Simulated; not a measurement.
Results of a calculation; reference values are marked as such.
All-electron atom: the actinium ion Ac12+ in [Xe] 4f14 5d9.

Level of theory: scalar-relativistic Kohn-Sham, exchange-only LDA, spin-polarised, spherical densities, point nucleus; open shells are filled with parallel spins first (spin-orbit coupling, left out, can overturn this in heavy ions) (a radial shooting solver on a logarithmic mesh with Libxc functionals).

Energy parts (hartree):
total: -25643.5697
kinetic: 29800.8594
electron-nucleus: -64127.7278
Hartree: 9100.0257
exchange: -416.7270

Orbitals (lengths in bohr, moments of r in powers of bohr):
orbital  occ.  eigenvalue (hartree)       <r^4>
1s up       1             -3940.415   2.330e-07
1s down     1             -3940.415   2.330e-07
2s up       1             -732.8377  0.00003244
2s down     1             -732.8307  0.00003244
2p up       3             -616.4086  0.00002866
2p down     3             -616.4025  0.00002866
3s up       1             -187.6294    0.001149
3s down     1             -187.6255    0.001149
3p up       3             -155.0424    0.001341
3p down     3             -155.0382    0.001341
3d up       5             -125.3587    0.001031
3d down     5             -125.3530    0.001031
4s up       1             -51.45159     0.02370
4s down     1             -51.44426     0.02370
4p up       3             -40.78874     0.03251
4p down     3             -40.78134     0.03250
4d up       5             -29.59007     0.04138
4d down     5             -29.58146     0.04134
4f up       7             -17.53534     0.05078
4f down     7             -17.52586     0.05064
5s up       1             -15.98551      0.4355
5s down     1             -15.95126      0.4347
5p up       3             -12.69740      0.6926
5p down     3             -12.65896      0.6921
5d up       5              -9.08095       1.296
5d down     4              -9.04095       1.299

The highest occupied level is 5d down at -246.02 eV. For comparison, the ionisation energy in NIST's Atomic Spectra Database is 255 eV (theoretical). In exact Kohn-Sham theory the highest level is minus the ionisation energy, but local and semilocal functionals leave it too shallow, through self-interaction and a potential that decays too fast; potentials with the right tail come closer. Summed over all electrons, <r^2> = 19.45 bohr^2, which gives a Langevin (diamagnetic) susceptibility term of -15.4 x 10^-6 cm^3/mol.

Time and hardware: the calculation behind this needed 0.31 s of wall time on one thread (processor not recorded).
